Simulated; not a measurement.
Results of a calculation; reference values are marked as such.
Initial-state core-level shifts of neutral mendelevium when its valence configuration changes from [Rn] 5f13 7s2. Level of theory: scalar-relativistic Kohn-Sham, r2SCAN, spin-polarised, spherical densities, finite nucleus; open shells are filled with parallel spins first (spin-orbit coupling, left out, can overturn this in heavy ions); meta-GGA in the generalised Kohn-Sham scheme; Fermi nuclear charge, rms radius 5.89 fm (estimated from 0.836 A^(1/3) + 0.57 fm) (a radial shooting solver on a logarithmic mesh with Libxc functionals). Shifts are changes of the shell-averaged eigenvalues in eV (positive: less bound); the change of the density at the nucleus, which sets a Mossbauer isomer shift, is in e/bohr^3, on a base of 1.495e+07.

valence                    1s       3d       5s       6s  density at nucleus
5f14 7s1               +5.632   +6.057   +6.071   +4.816                -460
5f13 7s1.5 7p0.5       -0.954   -0.942   -0.946   -0.978                -125
5f13 6d1 7s0.5 7p0.5   -0.788   -0.745   -0.740   -0.691                -395
5f13 6d0.5 7s0.5 7p1   -1.632   -1.591   -1.594   -1.615                -397
5f13.5 7s1.5           +2.974   +3.207   +3.206   +2.499                -257
5f12 7s2 7p1           -8.546   -9.098   -9.024   -7.219                +368
5f13 6d2               -0.251   -0.187   -0.171   -0.037                -531
5f11.5 7s2 7p1.5      -12.972  -13.847  -13.692  -10.781                +571
5f12 6d1 7s2           -5.838   -6.373   -6.289   -4.363                +284

Time and hardware: 10 timed runs behind this took 0.35 to 0.84 s of wall time each (median 0.37 s), on one thread of Arm Neoverse V1. The hosts were shared with other jobs.
